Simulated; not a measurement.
## Worked example: the step energy

An elementary step of C$_{2}$H$_{9}$BFN, singlet (C₂H₈BN ([CH3][B]([CH3])[NH2]) + HF → C₂H₆BF ([CH3][B]([CH3])[F]) + NH₃ (still joined by a long B–N bond); B–N, H–F broken or loosened, B–F, N–H formed or tightened). “Start” and “end” are the PBE0-D4/def2-TZVP structures reached by relaxing down either side of its saddle point, with the molecules still in contact.

Program: an electronic-structure code. Basis: def2-TZVPP and def2-QZVPP. Cores are frozen in the correlated methods.

Energies in eV:

| quantity | end | start |
| --- | --- | --- |
| Hartree–Fock, triple zeta (X = 3) | -7068.08495 | -7067.58621 |
| Hartree–Fock, quadruple zeta (X = 4) | -7068.40585 | -7067.91870 |
| MP2 correlation, X = 3 | -25.99956 | -25.90479 |
| MP2 correlation, X = 4 | -27.88890 | -27.81693 |
| CCSD(T) correlation, X = 3 | -28.14835 | -28.03373 |

Problem. Work out the step energy at the basis limit: extrapolate Hartree–Fock as E(X) = E∞ + A exp(−7.88 √X) and the MP2 correlation as E(X) = E∞ + B X^−2.97 (the exponents that Neese and Valeev fitted for def2-TZVPP and QZVPP), then add CCSD(T) − MP2 in triple zeta.

Solution. Each step is linear, so take the differences first (end − start): Hartree–Fock -0.49874 (X = 3) and -0.48715 (X = 4); MP2 correlation -0.09477 and -0.07197; CCSD(T) correlation -0.11462.
Two points give E∞ = E(4) + w [E(4) − E(3)], with w = 1/(exp(7.88 (2 − √3)) − 1) = 0.1377 for Hartree–Fock and w = 1/((4/3)^2.97 − 1) = 0.7407 for the correlation.
Hartree–Fock: -0.48715 + 0.1377 × 0.01159 = -0.4856 eV.
MP2 correlation: -0.07197 + 0.7407 × 0.02280 = -0.0551 eV.
CCSD(T) − MP2: -0.11462 − (-0.09477) = -0.0199 eV.
Sum: -0.4856 + (-0.0551) + (-0.0199) = -0.5606 eV, or -12.93 kcal/mol. Plain CCSD(T) in triple zeta gives -0.6134 eV, so the larger basis shifts the result by 0.0528 eV.

No T1 diagnostic of these runs exceeds 0.012.

Steps of this kind, hydrogen fluoride cutting a network bond, underlie vapour etching and the fluorination step of atomic layer etching.

Labels in which every atom is bracketed show which atoms are joined, not bond orders.

For scale, one of the runs: CCSD(T)/def2-TZVPP, 281 basis functions (an equivalent command: `dft run in.yaml --threads 8`). Hardware: 8 CPU threads, shared host. Wall time 2.8 min; peak host memory 8.7 GiB.
